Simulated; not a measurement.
Valence configurations of Ra I (all share [Rn]). Method: non-relativistic Kohn-Sham, r2SCAN, spin-polarised, spherical densities, point nucleus; open shells are filled with parallel spins first (spin-orbit coupling, left out, can overturn this in heavy ions); meta-GGA in the generalised Kohn-Sham scheme; relativity is left out, which matters for an element this heavy; computed with a radial shooting solver on a logarithmic mesh with Libxc functionals. Order these by energy: 6d1 7s1; 5f2; 5f1 7s1; 5f1.5 7s0.5; 7s1.5 7p0.5; 6d2; 5f0.5 6d1 7s0.5; 7s2.

Answer. From the lowest, in eV above it: 7s2 0.000; 6d1 7s1 0.042; 7s1.5 7p0.5 0.700; 6d2 0.887; 5f0.5 6d1 7s0.5 1.609; 5f1 7s1 2.573; 5f1.5 7s0.5 4.274; 5f2 5.860. NIST lists [Rn] 7s2 as the ground configuration; this level of theory agrees among the configurations tried. The energies are those of spherical high-spin densities, not of single terms. No valid solution was reached for [Rn] 5f0.5 7s1.5. Relativity is left out, which favours d and f over s occupation in heavy atoms.

Cost: 9 timed runs behind this (1 unconverged or failed) lasted 0.22 to 2.4 s of wall time each (median 0.67 s), on one thread (processor not recorded).
